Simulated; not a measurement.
The same ligand exchange along the group B, Al, Ga, In.

Program: an electronic-structure code. Geometries: PBE0-D4/def2-TZVP. ΔE: electronic, gas phase. CCSD(T)/CBS adds triple-zeta CCSD(T) − MP2 to the extrapolated MP2 energy (def2 sets, frozen cores). This one scheme is used for every species. Functionals use def2-TZVPP. Elements past krypton have def2 core potentials. For Ga, Ge, In outer-core shells are correlated without core-valence functions, which leaves a few kJ/mol of doubt a bond. Scalar relativity is left out up to krypton. Each species was taken in one conformer, which may not be the lowest.

| reaction | CCSD(T)/CBS(def2) (eV) |
| --- | --- |
| `[BH2][GeH2][F]` + `OC(F)(F)F` → `[F][GeH2][O]C(F)(F)F` + BH₃ | -0.48 |
| `[F][GeH2][AlH2]` + `OC(F)(F)F` → `[F][GeH2][O]C(F)(F)F` + `[AlH3]` | -0.19 |
| `[F][GeH2][GaH2]` + `OC(F)(F)F` → `[F][GeH2][O]C(F)(F)F` + `[GaH3]` | ? |
| `[F][GeH2][InH2]` + `OC(F)(F)F` → `[F][GeH2][O]C(F)(F)F` + `[InH3]` | 0.10 |

Question: Fill in the missing values. (An estimate is asked.)

Answer: Computed: `[F][GeH2][GaH2]` + `OC(F)(F)F` → `[F][GeH2][O]C(F)(F)F` + `[GaH3]`: -0.07 eV.

Largest T1 diagnostic: 0.014, for `[InH3]`.

Wall times of runs on species here (4 to 9 atoms): PBE0-D4/def2-TZVPP single point (10 runs), 0.35 to 9 s each; PBE0-D4/def2-TZVP vibrational analysis (9 runs), 3.5 s to 2.5 min each. They ran on 2 threads of AMD EPYC 7R13 or Arm Neoverse V1 (where recorded). Some hosts were shared, and the program was a development build.
